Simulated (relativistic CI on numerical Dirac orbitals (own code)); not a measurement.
Sensitivity of the levels of Mt LXIX to α and to the nuclear radius

Method of calculation: Dirac-Coulomb-Breit CI, orbitals from a KLI potential per configuration, derivatives by finite differences, unscaled Slater integrals, QED left out (own radial code, finite nucleus).

Configurations in the expansion (outside the closed core [Ar] 3d10): 4s²4p⁶4d⁵, 4s²4p⁶4d⁴4f, 4s²4p⁴4d⁷, 4s4p⁶4d⁶, 4p⁶4d⁷, 4s²4p⁶4d⁴5s, 4s²4p⁶4d³5s², 4p⁶4d⁵5s². Levels of other configurations are missing.

With x = (α/α₀)² − 1 an excitation energy changes as ω = ω₀ + qx; K = 2q/ω₀ is the relative enhancement. Terms are leading LS components, so labels can repeat. The field-shift factor is F = δν/δ⟨r²⟩ for the transition from the lowest level.

Lowest level 4s²4p⁶4d⁵ ²D5/2.

| Level | ω₀ (cm⁻¹) | q (cm⁻¹) | K | F (GHz/fm²) |
| --- | --- | --- | --- | --- |
| 4s²4p⁶4d⁵ ⁶S5/2 | 1026118 | 1.156e+06 | 2.25 | 266 |
| 4s²4p⁶4d⁵ ⁴G7/2 | 1089693 | 1.151e+06 | 2.11 | 267 |
| 4s²4p⁶4d⁵ ⁴D3/2 | 1098055 | 1.156e+06 | 2.11 | 264 |
| 4s²4p⁶4d⁵ ²H11/2 | 1103136 | 1.143e+06 | 2.07 | 274 |
| 4s²4p⁶4d⁵ ²G9/2 | 1133441 | 1.15e+06 | 2.03 | 270 |
| 4s²4p⁶4d⁵ ²D5/2 | 1154506 | 1.156e+06 | 2 | 268 |
| 4s²4p⁶4d⁵ ²F7/2 | 1176551 | 1.154e+06 | 1.96 | 266 |
| 4s²4p⁶4d⁵ ²S1/2 | 1183424 | 1.168e+06 | 1.97 | 264 |
| 4s²4p⁶4d⁵ ²D3/2 | 1282728 | 1.168e+06 | 1.82 | 276 |
| 4s²4p⁶4d⁵ ⁶S5/2 | 2104540 | 2.31e+06 | 2.2 | 528 |
| 4s²4p⁶4d⁵ ⁴D7/2 | 2159668 | 2.309e+06 | 2.14 | 529 |
| 4s²4p⁶4d⁵ ⁴G11/2 | 2167447 | 2.301e+06 | 2.12 | 538 |
| 4s²4p⁶4d⁵ ⁴G9/2 | 2175532 | 2.305e+06 | 2.12 | 531 |
| 4s²4p⁶4d⁵ ⁴D1/2 | 2198476 | 2.314e+06 | 2.11 | 529 |
| 4s²4p⁶4d⁵ ²I13/2 | 2201024 | 2.295e+06 | 2.09 | 542 |
| 4s²4p⁶4d⁵ ⁴P3/2 | 2205708 | 2.314e+06 | 2.1 | 532 |
| 4s²4p⁶4d⁵ ²F5/2 | 2213079 | 2.31e+06 | 2.09 | 530 |
| 4s²4p⁶4d⁵ ²H9/2 | 2246155 | 2.308e+06 | 2.05 | 538 |
| 4s²4p⁶4d⁵ ²G7/2 | 2259809 | 2.306e+06 | 2.04 | 532 |
| 4s²4p⁶4d⁵ ⁴F5/2 | 2265977 | 2.312e+06 | 2.04 | 536 |
| 4s²4p⁶4d⁵ ²D3/2 | 2266780 | 2.309e+06 | 2.04 | 524 |
| 4s²4p⁶4d⁵ ⁴P1/2 | 2301733 | 2.314e+06 | 2.01 | 530 |
| 4s²4p⁶4d⁵ ²G7/2 | 2307149 | 2.309e+06 | 2 | 538 |

At this charge energies of transitions that change n are usually good to better than 1 %, and those within a shell (Δn = 0) to a few per cent.
